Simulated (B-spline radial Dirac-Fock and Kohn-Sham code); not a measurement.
# Form factor and incoherent scattering function of Sg²⁺

System: seaborgium as Sg²⁺, 1s2 2s2 2p6 3s2 3p6 3d10 4s2 4p6 4d10 4f14 5s2 5p6 5d10 5f14 6s2 6p6 6d3 7s1 (predicted ground configuration).

Input file task.json (cfg lists n, l and occupation; rrms is the nuclear radius in fm):

```json
{"items": [{
  "Z": 106,
  "q": 2,
  "cfg": [[1, 0, 2], [2, 0, 2], [2, 1, 6], [3, 0, 2], [3, 1, 6], [3, 2, 10], [4, 0, 2], [4, 1, 6], [4, 2, 10], [4, 3, 14], [5, 0, 2], [5, 1, 6], [5, 2, 10], [5, 3, 14], [6, 0, 2], [6, 1, 6], [6, 2, 3], [7, 0, 1]],
  "A": 269,
  "rrms": 5.9666,
  "do": ["scatter"],
  "s": [0.0, 0.05, 0.1, 0.15, 0.2, 0.25, 0.3, 0.35, 0.4, 0.45, 0.5, 0.6, 0.7, 0.8, 0.9, 1.0, 1.1, 1.2, 1.4, 1.6, 1.8, 2.0, 2.5, 3.0, 3.5, 4.0, 5.0, 6.0],
  "pz": [0, 0.1, 0.2, 0.3, 0.4, 0.5, 0.6, 0.8, 1.0, 1.2, 1.4, 1.6, 1.8, 2.0, 2.5, 3.0, 4.0, 5.0, 7.0, 10.0, 15.0, 20.0, 30.0, 40.0, 60.0, 100.0],
  "hv_scatter": [2000, 5000, 10000, 17479.3, 50000, 100000, 200000, 500000]
}]}
```

Launch: `python xray_run.py task.json out`

Level of theory: Dirac-Fock densities; a B-spline atomic structure program. f₀ is the Fourier transform of the spherical electron density, S the Waller-Hartree incoherent function, and s = sin θ/λ.

| s (Å⁻¹) | f₀ | S |
| --- | --- | --- |
| 0 | 104.000 | 0.000 |
| 0.05 | 102.901 | 1.257 |
| 0.1 | 99.907 | 4.202 |
| 0.15 | 95.703 | 7.560 |
| 0.2 | 90.949 | 10.816 |
| 0.25 | 86.076 | 13.889 |
| 0.3 | 81.307 | 16.755 |
| 0.35 | 76.755 | 19.437 |
| 0.4 | 72.480 | 21.984 |
| 0.45 | 68.515 | 24.423 |
| 0.5 | 64.869 | 26.753 |
| 0.6 | 58.499 | 31.079 |
| 0.7 | 53.208 | 35.038 |
| 0.8 | 48.790 | 38.718 |
| 0.9 | 45.062 | 42.137 |
| 1 | 41.873 | 45.303 |
| 1.1 | 39.102 | 48.251 |
| 1.2 | 36.653 | 51.017 |
| 1.4 | 32.423 | 56.020 |
| 1.6 | 28.774 | 60.228 |
| 1.8 | 25.538 | 63.660 |
| 2 | 22.692 | 66.514 |
| 2.5 | 17.409 | 72.351 |
| 3 | 14.399 | 77.280 |
| 3.5 | 12.597 | 81.443 |
| 4 | 11.168 | 84.775 |
| 5 | 8.556 | 89.431 |
| 6 | 6.607 | 92.551 |

f₀ starts at the number of electrons, 104, and has fallen to half at s ≈ 0.73 Å⁻¹. The sum of ⟨r²⟩ over the electrons is 61.18 bohr².

Values without a named source are computed, but for edge energies of neutral atoms, which are taken from tables.
